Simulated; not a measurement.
Gas-phase electronic energies from the program, PBE0-D4/def2-TZVP geometries. CCSD(T)/CBS is the MP2 limit (def2-TZVPP, def2-QZVPP) plus CCSD(T) − MP2 in def2-TZVPP, frozen cores. This one scheme is used for every species. DFT in def2-TZVPP. Elements past krypton have def2 core potentials. For In outer-core shells are correlated without core-valence functions, which leaves a few kJ/mol of doubt a bond.

`C[B](Cl)[InH2]` + H₂ → `C[BH][InH2]` + HCl  (hydrogenolysis of a B–Cl bond)

CCSD(T)/CBS gives +85.5 kJ/mol.

Question: Another level gave +78.2 kJ/mol. Which?
A. ωB97M-V/def2-TZVPP
B. BHLYP/def2-TZVPP
C. HF/def2-TZVPP
D. BLYP/def2-TZVPP

Answer: D. BLYP 78.2, ωB97M-V 84.7, HF/def2-TZVPP 62.5, BHLYP 72.3 kJ/mol.

Largest T1 diagnostic among the species: 0.014.

In def2-TZVPP, CCSD(T) changes the Hartree–Fock value by +20.1 kJ/mol (the triples alone add +6.4 kJ/mol) and MP2 changes it by +29.4 kJ/mol. From BLYP to BHLYP (50 % exact exchange), in def2-TZVPP and without D4, ΔE moves by −5.9 kJ/mol.

CCSD(T)/CBS has its own doubt, a few kJ/mol and more with outer-core shells, so smaller differences from it don't rank the levels.

Wall times of runs on species here: PBE0-D4/def2-TZVP vibrational analysis (4 runs), 0.15 to 99 s each. They ran on 2 threads of AMD EPYC 7R13 or Arm Neoverse V2 (where recorded), plus one NVIDIA H100 GPU for one of the runs. Some shared hosts and GPUs; development build.
